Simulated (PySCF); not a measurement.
[V(NCS)6]4- holds V(II), d3, at total charge -4. The structure is a PBE0-D3(BJ)/def2-SVP, IEF-PCM water geometry optimised for multiplicity 4; coordination octahedral, point group C1, metal–donor distances 2.11 Å.

Method (PySCF 2.14, density fitting): CASSCF(3,5) with orbitals averaged over all microstates of the shell, strongly contracted NEVPT2 on the averaged canonical orbitals; basis x2c-TZVPall on the metal, x2c-SVPall elsewhere; spin-free X2C; IEF-PCM water; spin-orbit coupling by state interaction with the mean-field operator over all roots.

CASSCF energies above the lowest CASSCF root:

```csv
state,CASSCF / cm⁻¹
4A2g-like,0
4T2g-like,14706
4T2g-like,14717
4T2g-like,14720
2Eg-like,14728
2T1g-like,15540
2T2g-like,21796
2T2g-like,21800
2T2g-like,21802
4T1g-like,22683
4T1g-like,22689
4T1g-like,22701
2A1g-like,27016
2T2g-like,30398
2T2g-like,30406
2T2g-like,30408
2T1g-like,30422
2T1g-like,30431
2Eg-like,31953
2Eg-like,31955
2T1g-like,36746
2T1g-like,36749
```

Question: How does dynamic correlation (SC-NEVPT2) move these states?

Answer: 
```tsv
state	NEVPT2 / cm⁻¹	shift / cm⁻¹
4A2g-like	0	0
4T2g-like	18688	+3982
4T2g-like	18702	+3985
4T2g-like	18704	+3984
2Eg-like	13198	-1530
2T1g-like	13971	-1569
2T2g-like	19877	-1919
2T2g-like	19886	-1913
2T2g-like	19886	-1916
4T1g-like	26188	+3505
4T1g-like	26200	+3511
4T1g-like	26213	+3512
2A1g-like	29268	+2252
2T2g-like	32609	+2211
2T2g-like	32607	+2201
2T2g-like	32614	+2206
2T1g-like	32316	+1894
2T1g-like	32338	+1907
2Eg-like	33185	+1232
2Eg-like	33188	+1233
2T1g-like	38132	+1387
2T1g-like	38137	+1388
```

NEVPT2 lifts 4T2g-like from 14706 to 18688 cm⁻¹; on the d shell alone it tends to overshoot states that fill the eg-type orbitals. The geometry optimisation stopped short of its thresholds.

Timing: the PySCF run behind this (19 atoms in its input) took 2.4 min of wall time on one thread of Arm Neoverse V1, with a peak memory of 1.2 GiB. The host was shared with other jobs.
